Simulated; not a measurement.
Values are calculated unless marked as measured or tabulated.
All-electron atom: Ir I in [Kr] 4d10 4f14 5s2 5p5 5d7 6s2 5f1 (not the ground configuration). Code: a radial shooting solver on a logarithmic mesh with Libxc functionals. Model: Dirac Kohn-Sham, Wu-Cohen GGA, spin-unpolarised, spherical densities, point nucleus; open shells fill j = l - 1/2 first.

Normalised radial functions P(r) = r R(r) (large component), r in bohr:

```
   r/bohr * 6s1/2 (the largest magnitude, 0.703, reaches the edge; | marks zero)
 0.001918                             | *
 0.002728                             | *
  0.00391                             | *
 0.005604                             |  *
 0.008033                             |  *
  0.01151                             | *
   0.0165                             |*
  0.02365                            *|
  0.03363                          *  |
  0.04821                         *   |
   0.0691                           * |
  0.09904                             |  *
    0.142                             |     *
   0.2035                             |*
   0.2916                     *       |
   0.4147                       *     |
   0.5944                             |       *
    0.852                             |            *
    1.221                          *  |
     1.75      *                      |
    2.509  *                          |
    3.596             *               |
    5.113                       *     |
    7.329                            *|
     10.5                             *
    15.06                             *
    21.58                             *
    30.93                             *
    44.34                             *
```

6s1/2: eigenvalue -13.177 eV, 5 radial nodes at r = 0.0206, 0.0824, 0.213, 0.485, 1.16 bohr, <r> = 2.60 bohr, 90 % of the charge inside 3.78 bohr.

Run time: the run behind this took 0.46 s of wall time on one thread (processor not recorded).
